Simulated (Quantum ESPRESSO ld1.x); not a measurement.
All-electron atom: Md in [Rn] 5f13 7s1 7p1 (not the ground configuration). All-electron calculation, Dirac Kohn-Sham, PBEsol, spin-unpolarised, spherical densities, point nucleus; open shells fill j = l - 1/2 first. Program: ld1.x of Quantum ESPRESSO 7.5.

Normalised radial functions P(r) = r R(r) (large component), r in bohr:

| r | 6p1/2 | 5f5/2 | 7p1/2 |
|---|---|---|---|
| 0.000973 | 0.0192 | 0.0000 | 0.0041 |
| 0.001373 | 0.0255 | 0.0000 | 0.0054 |
| 0.001921 | 0.0339 | 0.0000 | 0.0073 |
| 0.002688 | 0.0457 | 0.0000 | 0.0098 |
| 0.003761 | 0.0621 | 0.0000 | 0.0133 |
| 0.005305 | 0.0852 | 0.0000 | 0.0182 |
| 0.007423 | 0.1146 | 0.0001 | 0.0245 |
| 0.01039 | 0.1494 | 0.0003 | 0.0320 |
| 0.01454 | 0.1825 | 0.0011 | 0.0391 |
| 0.02034 | 0.1966 | 0.0033 | 0.0421 |
| 0.02869 | 0.1610 | 0.0101 | 0.0344 |
| 0.04015 | 0.0475 | 0.0283 | 0.0101 |
| 0.05618 | -0.1312 | 0.0727 | -0.0281 |
| 0.07862 | -0.2647 | 0.1658 | -0.0567 |
| 0.1109 | -0.1656 | 0.3260 | -0.0353 |
| 0.1552 | 0.1771 | 0.5010 | 0.0382 |
| 0.2172 | 0.3701 | 0.5446 | 0.0789 |
| 0.3039 | 0.0071 | 0.2716 | -0.0001 |
| 0.4252 | -0.5054 | -0.3108 | -0.1082 |
| 0.5998 | -0.2740 | -0.8827 | -0.0506 |
| 0.8394 | 0.5589 | -1.0454 | 0.1283 |
| 1.175 | 1.0093 | -0.8311 | 0.1819 |
| 1.644 | 0.7831 | -0.5043 | 0.0184 |
| 2.318 | 0.3391 | -0.2417 | -0.2462 |
| 3.244 | 0.0847 | -0.0956 | -0.4385 |
| 4.54 | 0.0108 | -0.0300 | -0.4790 |
| 6.353 | 0.0006 | -0.0066 | -0.3556 |
| 8.89 | 0.0000 | -0.0009 | -0.1738 |
| 12.54 | 0.0000 | 0.0000 | -0.0512 |
| 17.55 | 0.0000 | 0.0000 | -0.0082 |

6p1/2: eigenvalue -38.943 eV, 4 radial nodes at r = 0.0442, 0.132, 0.305, 0.675 bohr, <r> = 1.37 bohr, 90 % of the charge inside 1.99 bohr. 5f5/2: eigenvalue -7.796 eV, 1 radial node at r = 0.360 bohr, <r> = 1.07 bohr, 90 % of the charge inside 1.72 bohr. 7p1/2: eigenvalue -1.920 eV, 5 radial nodes at r = 0.0442, 0.132, 0.304, 0.662, 1.69 bohr, <r> = 5.07 bohr, 90 % of the charge inside 7.68 bohr.

The calculation behind this took 2.3 s of wall time on one thread (processor not recorded).
